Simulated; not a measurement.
The numbers below are computed, except where a source is named.
Cf II, 97 electrons, occupied as [Rn] 5f11 (not the ground configuration).

Level of theory: Dirac Kohn-Sham, LDA (Slater exchange, Perdew-Wang correlation), spin-unpolarised, spherical densities, point nucleus; open shells fill j = l - 1/2 first (a radial shooting solver on a logarithmic mesh with Libxc functionals).

Energy parts (eV):
part                       energy
total                  -900499.11
kinetic                1149878.33
electron-nucleus      -2368842.78
Hartree                 332714.10
exchange-correlation    -14248.76

Orbitals (lengths in bohr, moments of r in powers of bohr):
orbital  occ.  eigenvalue (eV)   <1/r>
1s1/2       2        -135356.8   138.9
2s1/2       2        -25905.31   35.60
2p1/2       2        -25023.11   35.43
2p3/2       4        -19755.19   24.52
3s1/2       2        -6667.735   12.83
3p1/2       2        -6268.081   12.70
3p3/2       4        -5034.107   9.804
3d3/2       4        -4419.762   9.711
3d5/2       6        -4179.251   9.170
4s1/2       2        -1758.751   5.500
4p1/2       2        -1575.824   5.381
4p3/2       4        -1243.698   4.383
4d3/2       4        -958.4168   4.212
4d5/2       6        -898.9026   4.020
4f5/2       6        -522.6370   3.777
4f7/2       8        -506.3239   3.706
5s1/2       2        -401.3892   2.489
5p1/2       2        -327.0102   2.373
5p3/2       4        -242.1294   1.991
5d3/2       4        -134.4176   1.770
5d5/2       6        -121.8683   1.693
6s1/2       2         -58.4567   1.023
6p1/2       2         -37.0064  0.8972
6p3/2       4         -24.5935  0.7242
5f5/2       6          -6.9282   1.115
5f7/2       5          -5.4171   1.065

The highest occupied level is 5f7/2 at -5.417 eV. Summed over all electrons, <r^2> = 61.63 bohr^2, which gives a Langevin (diamagnetic) susceptibility term of -48.8 x 10^-6 cm^3/mol.

Cost: the calculation behind this took 0.2 s (wall time) on one thread of AMD EPYC 7R43. The host was shared with other jobs.
